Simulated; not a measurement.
# Four-centre ligand exchange

Start structure (CH4Cl4Si, closed shell), relaxed at PBE0-D4/def2-TZVP:

```
10
angstrom
Si -1.7533 0.7018 -1.3652
Cl -1.9918 -0.7682 0.0018
Cl 0.2130 0.9442 -1.7644
Cl -2.5101 2.4286 -0.6356
Cl -2.7283 0.2028 -3.0644
H 0.7920 -0.5433 1.8508
C 1.7547 -0.7022 1.3661
H 2.4323 -1.2035 2.0567
H 1.6147 -1.3194 0.4792
H 2.1769 0.2592 1.0751
```

The step: SiCl₄ ([Cl][Si]([Cl])([Cl])[Cl]) + CH₄ → CH₃Cl₃Si ([CH3][Si]([Cl])([Cl])[Cl]) + HCl; bonds formed: Si1–C7, Cl2–H6; bonds broken: Si1–Cl2, H6–C7. Basis: def2-TZVPP and def2-QZVPP; cores frozen in the correlated methods. Extrapolation: Hartree–Fock as exp(−7.88 √X), correlation as X^−2.97. Energies below are by CCSD(T) at an estimated basis limit (MP2 extrapolated from triple and quadruple zeta, plus CCSD(T) − MP2 in triple zeta).

(1) What are the electronic barrier and the energy of the step, from the start structure to the end structure? (An estimate is asked for; the value comes from the calculation.)

No T1 diagnostic of these runs exceeds 0.010.

Results:

(1) By the calculation: Barrier 72.25 kcal/mol; step energy 16.80 kcal/mol (uphill); reverse barrier, their difference, 55.46 kcal/mol. Barrier and step energy count from the start structure, the reverse barrier from the end structure.

The saddle point: One imaginary mode of 616i cm⁻¹.
```csv
pair,start (Å),saddle (Å),end (Å)
Si1–C7,4.66,2.11,1.84
Cl2–H6,3.35,1.69,1.28
Si1–Cl2,2.02,2.45,4.14
H6–C7,1.09,1.26,3.59
```

Zero-point energy (harmonic, PBE0-D4): ZPE is 32.99 kcal/mol at the start and 31.27 kcal/mol at the saddle, so the barrier goes from 72.25 to 70.54 kcal/mol.

Labels in which every atom is bracketed show which atoms are joined, not bond orders.

For scale, one of the runs: CCSD(T)/def2-TZVPP, 297 basis functions, launched by `dft run in.yaml --threads 8 --pin off --events-out ev --progress --plain --max-ram 19148MiB`. Time: 11 min of wall clock on 8 CPU threads of an AMD EPYC; the host was shared. Peak host memory: 8.9 GiB.
